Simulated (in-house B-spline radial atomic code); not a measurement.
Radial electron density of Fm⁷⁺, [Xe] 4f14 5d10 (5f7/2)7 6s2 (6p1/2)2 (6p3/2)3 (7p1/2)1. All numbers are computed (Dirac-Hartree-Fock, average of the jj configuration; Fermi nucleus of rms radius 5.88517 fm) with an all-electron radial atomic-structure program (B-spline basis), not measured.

Columns: r (bohr), 4πr²n(r) (electrons per bohr), bar.

```
  0.0002     4.17 #
0.000251    5.844 #
0.000315    8.093 ##
0.000396    11.12 ##
0.000498    15.14 ###
0.000625    20.36 #####
0.000785    27.17 ######
0.000986    35.87 ########
 0.00124    46.87 ##########
 0.00156    60.39 #############
 0.00195    75.97 #################
 0.00245    94.09 #####################
 0.00308    113.6 #########################
 0.00387    132.8 ##############################
 0.00486    149.3 #################################
  0.0061    160.3 ####################################
 0.00767    163.5 ####################################
 0.00963    158.6 ###################################
  0.0121    148.8 #################################
  0.0152    141.6 ################################
  0.0191    145.7 ################################
   0.024    164.1 #####################################
  0.0301    187.5 ##########################################
  0.0378    197.6 ############################################
  0.0475      184 #########################################
  0.0596    163.6 ####################################
  0.0749    166.9 #####################################
  0.0941    190.9 ##########################################
   0.118    189.1 ##########################################
   0.148    148.8 #################################
   0.186    126.5 ############################
   0.234    143.6 ################################
   0.294    135.6 ##############################
   0.369    87.04 ###################
   0.464    55.21 ############
   0.582    50.58 ###########
   0.731    41.85 #########
   0.919     27.7 ######
    1.15    17.36 ####
    1.45    9.114 ##
    1.82    3.503 #
    2.29    1.245 
    2.87   0.5786 
    3.61   0.1825 
    4.53  0.02477 
    5.69 0.001116 
    7.14 1.34e-05 
    8.97 3.035e-08
```

On this grid the curve has 4 maxima, near 0.00767, 0.0378, 0.0941, 0.234 bohr.

The 5f7/2 radial function P(r) = rR(r), positive near the nucleus, with its small component Q(r) (sign convention: Q ≈ (P' + κP/r)/2c):

```csv
r (bohr),P,Q
0.0191,0.002298,-0.0001974
0.0301,0.01072,-0.0008948
0.0475,0.04404,-0.003537
0.0749,0.1484,-0.01137
0.118,0.3735,-0.02717
0.186,0.6032,-0.04274
0.294,0.3898,-0.03507
0.464,-0.4678,-0.002009
0.731,-1.129,0.02032
1.15,-0.8738,0.01512
1.82,-0.29,0.004332
2.87,-0.03216,0.0004269
```

Timing: the run behind this needed 1.6 s of wall time on one thread (processor not recorded).
